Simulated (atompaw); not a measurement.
La (Z = 57) PAW (atompaw): all-electron and pseudo phase curves

* Element: lanthanum
* Generator: atompaw 4.2.0.5
* Type: PAW
* Functional: PBE
* Relativity: scalar-relativistic
* Frozen core: [Kr] 4d10
* Valence charge: 11
* Reference configuration: 4f0 5s2 5p6 5d1 6s2 6p0
* Partial waves: 5s (bound): rc 2.80 bohr; 6s (bound): rc 3.00 bohr; 5p (bound): rc 2.90 bohr; 6p (bound, empty): rc 3.00 bohr; 5d (bound): rc 2.40 bohr; 5d channel at 0.5 Ry: rc 3.00 bohr; 4f (bound, empty): rc 1.35 bohr; 4f channel at 0.15 Ry: rc 1.35 bohr
* Local potential: bessel scheme, radius 2.80 bohr
* Core correction: smooth core density matched at 2.95 bohr
* Augmentation charge: sinc compensation charge, radius 2.96 bohr; PAW radius 3.00 bohr; waves and projectors: custom polynom2 7 10 vanderbiltortho

The phase is arctan(r·u′/u) with u = r·R(r), unwrapped; energies in Ry, scanned from -5 to 5 Ry. A pole is an energy at which the radial function vanishes at the test radius. The pseudo phase is shifted by a multiple of π to meet the all-electron one at the reference energy, and phase errors are pseudo minus all-electron; the curves can meet again beyond the range given. Levels narrower than the energy grid can be missing from the lists of poles.

```json
{"channel": "s", "radius (bohr)": "3.00", "reference energy (Ry)": "-0.27", "poles, all-electron": "-2.76, 2.94", "poles, pseudo": "-2.76, 1.61", "unbroken range about the reference energy with phases within 0.05 rad": "below 0.2", "phase error 1 Ry above the reference energy (rad)": "-0.159"}
{"channel": "p", "radius (bohr)": "3.00", "reference energy (Ry)": "-0.10", "poles, all-electron": "-1.40, 4.16", "poles, pseudo": "-1.40, 2.26", "unbroken range about the reference energy with phases within 0.05 rad": "below 0.7", "phase error 1 Ry above the reference energy (rad)": "-0.176"}
{"channel": "d", "radius (bohr)": "3.00", "reference energy (Ry)": "-0.23", "poles, all-electron": "0.64", "poles, pseudo": "0.64", "unbroken range about the reference energy with phases within 0.05 rad": "below 2.9", "phase error 1 Ry above the reference energy (rad)": "+0.000"}
{"channel": "f", "radius (bohr)": "3.00", "reference energy (Ry)": "-0.32", "poles, all-electron": "-0.25, 3.25", "poles, pseudo": "-0.25, 3.56", "unbroken range about the reference energy with phases within 0.05 rad": "below 1.4", "phase error 1 Ry above the reference energy (rad)": "+0.001"}
```

Phases in the d channel:

```tsv
E (Ry)	all-electron	pseudo
-5.00	1.416	1.416
-4.76	1.412	1.411
-4.52	1.407	1.407
-4.28	1.402	1.402
-4.04	1.397	1.396
-3.80	1.390	1.390
-3.56	1.383	1.383
-3.32	1.376	1.375
-3.08	1.367	1.366
-2.84	1.357	1.356
-2.60	1.344	1.344
-2.36	1.330	1.330
-2.12	1.312	1.312
-1.88	1.290	1.290
-1.64	1.260	1.260
-1.40	1.219	1.219
-1.16	1.158	1.157
-0.92	1.052	1.052
-0.68	0.835	0.835
-0.44	0.250	0.250
-0.20	-0.763	-0.763
0.04	-1.245	-1.245
0.28	-1.435	-1.435
0.52	-1.535	-1.535
0.76	-1.601	-1.601
1.00	-1.652	-1.652
1.24	-1.696	-1.696
1.48	-1.740	-1.740
1.72	-1.789	-1.788
1.96	-1.847	-1.847
2.20	-1.927	-1.925
2.44	-2.047	-2.042
2.68	-2.256	-2.240
2.92	-2.668	-2.620
3.16	-3.359	-3.266
3.40	-3.925	-3.848
3.64	-4.215	-4.162
3.88	-4.368	-4.327
4.12	-4.459	-4.426
4.36	-4.521	-4.491
4.60	-4.565	-4.537
4.84	-4.598	-4.571
```

Timing: the atompaw run behind this took 17 s of wall time on one thread (processor not recorded).
